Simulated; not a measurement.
## Worked example: the barrier

An elementary step of C₂H₉NSi, closed shell (C₂H₆Si (C[Si]C) + NH₃ → C₂H₉NSi (C[SiH](C)N); bonds formed: Si1–H4; dative contacts that become bonds: Si1–N5; bonds broken: H4–N5). “Start” is the structure reached by relaxing down from the saddle towards the reactants; PBE0-D4/def2-TZVP structures. The saddle:

Si1  (-0.637, 0.244, 0.315)
C2  (0.847, 1.205, 0.971)
C3  (-0.216, -1.584, 0.481)
H4  (-1.728, 0.513, -0.880)
N5  (-0.594, 0.391, -1.584)
H6  (1.766, 0.845, 0.495)
H7  (0.752, 2.277, 0.785)
H8  (0.944, 1.067, 2.052)
H9  (0.773, -1.798, 0.058)
H10  (-0.956, -2.211, -0.022)
H11  (-0.201, -1.882, 1.533)
H12  (-0.316, -0.366, -2.201)
H13  (-0.434, 1.298, -2.001)
(Å)

Computed with an electronic-structure code (basis: def2-TZVPP and def2-QZVPP); correlated methods freeze the cores.

Energies in eV:

| quantity | saddle | start |
| --- | --- | --- |
| Hartree–Fock, triple zeta (X = 3) | -11546.55382 | -11548.44544 |
| Hartree–Fock, quadruple zeta (X = 4) | -11546.99211 | -11548.86866 |
| MP2 correlation, X = 3 | -19.87833 | -19.35787 |
| MP2 correlation, X = 4 | -21.17586 | -20.63789 |
| CCSD(T) correlation, X = 3 | -22.00413 | -21.56076 |

(1) Work out the barrier at the basis limit: extrapolate Hartree–Fock as E(X) = E∞ + A exp(−7.88 √X) and the MP2 correlation as E(X) = E∞ + B X^−2.97 (the exponents that Neese and Valeev fitted for def2-TZVPP and QZVPP), then add CCSD(T) − MP2 in triple zeta.

No T1 diagnostic of these runs exceeds 0.012. The restricted Hartree–Fock reference is unstable towards an unrestricted one at one or more of these structures.

Results:

(1) Each step is linear, so take the differences first (saddle − start): Hartree–Fock 1.89162 (X = 3) and 1.87655 (X = 4); MP2 correlation -0.52046 and -0.53797; CCSD(T) correlation -0.44337.
Two points give E∞ = E(4) + w [E(4) − E(3)], with w = 1/(exp(7.88 (2 − √3)) − 1) = 0.1377 for Hartree–Fock and w = 1/((4/3)^2.97 − 1) = 0.7407 for the correlation.
Hartree–Fock: 1.87655 + 0.1377 × (-0.01507) = 1.8745 eV.
MP2 correlation: -0.53797 + 0.7407 × (-0.01751) = -0.5509 eV.
CCSD(T) − MP2: -0.44337 − (-0.52046) = 0.0771 eV.
Sum: 1.8745 + (-0.5509) + 0.0771 = 1.4007 eV, or 32.30 kcal/mol. Plain CCSD(T) in triple zeta gives 1.4483 eV, so the larger basis shifts the result by -0.0476 eV.

Losses and insertions of silylenes and their heavier kin drive the gas-phase chemistry of silicon and germanium vapour deposition.

For scale, one of the runs: CCSD(T)/def2-TZVPP, 261 basis functions, launched by `dft run in.yaml --threads 4 --pin off --events-out ev --progress --plain --max-ram 9574MiB`. The run took 2.3 min on 4 CPU threads of an Arm Neoverse V1 (shared host), with 6.2 GiB of host memory at its peak.
